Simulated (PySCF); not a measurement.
Ionisation energy along the 18-electron series

Calculated with PySCF 2.14 and a two-component X2C-1e Hamiltonian (Gaussian nucleus, no Breit or QED terms), each ion in its own even-tempered basis scaled to its charge; GMP2 freezes 1s2 and drops the highest virtual spinors. Values in eV. NIST values: (m) measured, (s) semi-empirical, (t) theoretical.

| ion | configuration | GHF (spin-free) | GMP2 (spin-free) | GHF (screened spin-orbit) | GMP2 (screened spin-orbit) | NIST |
| --- | --- | --- | --- | --- | --- | --- |
| Pa⁷³⁺ | [Ar] | 9734.4 | 9735.5 | 9471.6 | 9472.8 | 9460 ± 90 (t) |
| U⁷⁴⁺ | [Ar] | 9999.0 | 10000.2 | 9722.8 | 9724.0 | 9720 ± 90 (t) |
| Np⁷⁵⁺ | [Ar] | 10267.8 | 10269.0 | 9977.6 | 9978.9 | 9970 ± 100 (t) |

Between Z = 91 and Z = 93 the GMP2 (screened spin-orbit) value grows as Z to the power 2.39.
